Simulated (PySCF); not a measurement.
The PySCF input:
```python
from pyscf import gto, scf, dft

mol = gto.Mole()
mol.atom = '''
    C     2.30391617   -0.53154442    0.05255372
    C     0.84915960   -0.32173273    0.40652730
    N     0.08665165    0.19395052   -0.65633846
    C    -1.29381078    0.48721951   -0.61021704
    C    -1.97021742    0.20891355    0.71091586
    H     2.41097579   -1.23583190   -0.77046569
    H     2.77732660    0.40478717   -0.23728982
    H     2.84115753   -0.92962558    0.90833277
    H     0.75604410    0.34740654    1.28176569
    H     0.39551569   -1.26713827    0.75706355
    H     0.57019634    0.36987300   -1.52991278
    H    -1.43949850    1.54476482   -0.89499663
    H    -1.79990274   -0.06922387   -1.41951804
    H    -1.53179193    0.79643946    1.51670805
    H    -1.89792894   -0.84322220    0.98384332
    H    -3.02294096    0.46698170    0.64015981
'''
mol.basis = 'sto-3g'
mol.charge = 1
mol.spin = 1
mol.verbose = 3
mol.build()

mf = dft.UKS(mol)
mf.xc = 'm06l'
mf.kernel()
```

Question: Estimate the <S^2> that M06L/STO-3G (PySCF) returns for this input.

Answer: 0.754

Question: Predict the total energy from M06L/STO-3G.

Answer: -210.8624 Eh

These values belong to the state on which the SCF converged, which isn't shown to be the lowest.
